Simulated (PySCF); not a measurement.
The vertical singlet excitations below were computed for one of the candidates. The calculation used TDDFT CAM-B3LYP/def2-SVPD, vertical, gas phase, core orbitals frozen in the response (PySCF 2.14.0, density-fitted response routines). Geometries: GFN2-xTB, one conformer each.

```csv
state,E (eV),f
S1,6.16,0.026
S2,6.60,0.011
S3,6.70,0.0060
S4,7.18,0.072
S5,7.52,0.0088
S6,7.76,0.0053
S7,8.02,0.019
S8,8.18,0.063
```

Triplets computed (Tamm–Dancoff): 5.96, 6.47, 6.60 eV.

Orbital energies (eV): HOMO-3 -11.07, HOMO-2 -10.47, HOMO-1 -10.41, HOMO -7.51, LUMO 1.52, LUMO+1 1.83, LUMO+2 2.05.

Problem. Which candidate is it?
A. `C(#C[SiH2]N(C)C)C`
B. `[H]/N=C\CCC(=O)O`
C. `CCN1CCC1`

Solution. C. Its S1, at 6.16 eV, is the highest among the candidates; the nearest of the others has S1 at 5.61 eV. S1 is HOMO→LUMO (89%). Löwdin shares by element: HOMO nitrogen 56%, carbon 24% or more (atoms not listed hold the other 20%); LUMO carbon 41% or more (atoms not listed hold the other 59%). At the same level the other candidates give, for their lowest levels:
- `[H]/N=C\CCC(=O)O`: 5.19 eV (f 0.002); 5.92 eV (f 0.000); 7.19 eV (f 0.003); 7.47 eV (f 0.013); 7.69 eV (f 0.041); T1 4.37 eV; HOMO -8.87, LUMO 0.63 eV
- `CC#C[SiH2]N(C)C`: 5.61 eV (f 0.008); 6.01 eV (f 0.001); 6.30 eV (f 0.019); 6.35 eV (f 0.019); 6.42 eV (f 0.004); T1 5.10 eV; HOMO -7.60, LUMO 1.13 eV

The values belong to the conformer `[CH3:1][CH2:2][N:3]1[CH2:4][CH2:5][CH2:6]1`: C1–C2–N3–C4 -179°.

Cost: 3 timed runs behind this (TDDFT CAM-B3LYP/def2-SVPD; inputs of 14 to 18 atoms) needed 29 s to 2.5 min of wall time each, on one thread of AMD EPYC or AMD EPYC 7B13 (where recorded). Some hosts were shared with other jobs.
